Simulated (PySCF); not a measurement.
Isomers of C8H7Cl, one GFN2-xTB conformer each. Single-point energies are computed at PBE0/pcSseg-1 (PySCF, gas phase, no added dispersion term), electronic only.

| SMILES | GFN2-xTB relative energy (kJ/mol) |
| --- | --- |
| C=CC1=C(Cl)[C@@H]2C=C[C@H]12 | 109.7 |
| CC#CC1=CCC(Cl)=C1 | 0.0 |

Conformers: `[CH2:1]=[CH:2][C:3]1=[C:4]([Cl:5])[C@@H:6]2[CH:7]=[CH:8][C@H:9]12` with C1–C2–C3–C4 178°.

Problem. What does PBE0/pcSseg-1 give for the same structures?

Solution. 
| SMILES | PBE0/pcSseg-1 E (Eh) | PBE0/pcSseg-1 (kJ/mol) | GFN2-xTB (kJ/mol) | point group |
| --- | --- | --- | --- | --- |
| CC#CC1=CCC(Cl)=C1 | -768.59082 | 0.0 | 0.0 | – |
| C=CC1=C(Cl)[C@@H]2C=C[C@H]12 | -768.55081 | 105.0 | 109.7 | C1 |

Both levels put the same isomer lowest. As drawn, the lower has a C≡C bond, which the higher lacks; the higher has a four-membered ring, which the lower lacks.

Problem. Which frontier levels, dipoles and rotational constants go with these structures?

Solution. 
```json
{"SMILES": "CC#CC1=CCC(Cl)=C1", "HOMO (eV, PBE0/pcSseg-1)": "-6.22", "LUMO (eV)": "-1.14", "dipole (D)": "1.88", "A, B, C (MHz)": "4614, 553.6, 497.4"}
{"SMILES": "C=CC1=C(Cl)[C@@H]2C=C[C@H]12", "HOMO (eV, PBE0/pcSseg-1)": "-6.45", "LUMO (eV)": "-1.22", "dipole (D)": "1.47", "A, B, C (MHz)": "1742, 1372, 832.6"}
```

Of two timed runs behind this (PBE0/pcSseg-1 NMR shielding; inputs of 16 atoms), the shorter took 28 s of wall time and the longer 38 s, on one thread of Arm Neoverse V2 or Intel Xeon Platinum 8488C. The hosts were shared, so the times are rough.
